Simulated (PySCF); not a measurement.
## Distorted geometries of Ra(NCS)2

Ra(NCS)2 (singlet). PySCF 2.14.0, RKS B3LYP, Ra CRENBL with ECP78, N def2-SVP, C def2-SVP, S def2-SVP; non-relativistic Hamiltonian with scalar-relativistic core potentials where named; density fitting; no spin-orbit coupling. Relaxed geometry:

```xyz
7

Ra    0.0000    0.0000    0.0000
N     0.0000    0.0000    2.6306
C     0.0000    0.0000    3.8299
S     0.0000    0.0000    5.4361
N     0.0000    0.0000   -2.6306
C     0.0000    0.0000   -3.8299
S     0.0000    0.0000   -5.4361
```

Question: Order these distorted geometries by energy above the relaxed one, lowest first.
A.
```xyz
7

Ra    0.0180   -0.0559   -0.0352
N    -0.2579    0.0398    2.8850
C    -0.0598    0.0599    3.7948
S     0.0137   -0.1338    5.5482
N    -0.1982    0.0915   -2.6923
C     0.1138    0.0846   -3.9620
S     0.3703   -0.0860   -5.5385
```
B.
```xyz
7

Ra   -0.1373   -0.1627    0.0066
N     0.0134    0.3411    2.5592
C    -0.0263   -0.1880    3.8565
S     0.2293   -0.1586    5.4229
N    -0.1511   -0.0381   -2.3304
C     0.0796   -0.0212   -3.9448
S    -0.0076    0.2274   -5.5701
```
C.
```xyz
7

Ra    0.0038   -0.0328   -0.0558
N     0.0006    0.0446    2.7004
C    -0.0393    0.0040    3.8453
S    -0.0084    0.0619    5.4391
N     0.0122   -0.0316   -2.6525
C    -0.0246   -0.0319   -3.8204
S     0.0556   -0.0142   -5.4561
```

Answer: C (0.30 eV), B (5.84 eV), A (7.37 eV).

Question: Which forces (eV/Å) act in the one that lies 0.30 eV up?

Answer: 
```
Ra   0.01  0.02  0.86
N    0.00 -0.09 -6.68
C    0.12  0.22  5.05
S   -0.12 -0.15  0.96
N   -0.19 -0.03  3.02
C    0.42  0.08 -4.27
S   -0.24 -0.04  1.04
```
Forces carry noise of the integration grid, about 0.01 to 0.03 eV/Å.

A frequency check found unstable modes (2, the lowest at -33 cm⁻¹), so the relaxed geometry is a saddle point, or these are noise.

Time and hardware: 4 timed runs behind this (inputs of 7 atoms) took 3.6 to 20 s of wall time each, on 4 threads of Intel Xeon 6975P-C (Granite Rapids). The hosts were shared with other jobs, which can slow a run.
